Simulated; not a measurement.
Results of a calculation; reference values are marked as such.
Problem. Ionisation of Hs3+, [Rn] 5f14 6d4 7s1, to Hs4+, [Rn] 5f14 6d4, under several functionals. Scalar-relativistic Kohn-Sham, spin-polarised, spherical densities, finite nucleus; open shells are filled with parallel spins first (spin-orbit coupling, left out, can overturn this in heavy ions); a radial shooting solver on a logarithmic mesh with Libxc functionals. Known Delta-SCF values: Wu-Cohen GGA 39.155 eV; TASK exchange with Perdew-Wang LDA correlation 39.587 eV; LDA (Slater exchange, Perdew-Zunger correlation) 39.327 eV. What does exchange-only B88 give, and what is its highest occupied eigenvalue?

Solution. 38.505 eV by Delta-SCF; the 7s eigenvalue is -34.057 eV. NIST: 37.7 eV (semi-empirical).

Cost: 22 timed runs behind this took 0.41 to 0.48 s of wall time each (median 0.46 s), on one thread (processor not recorded).
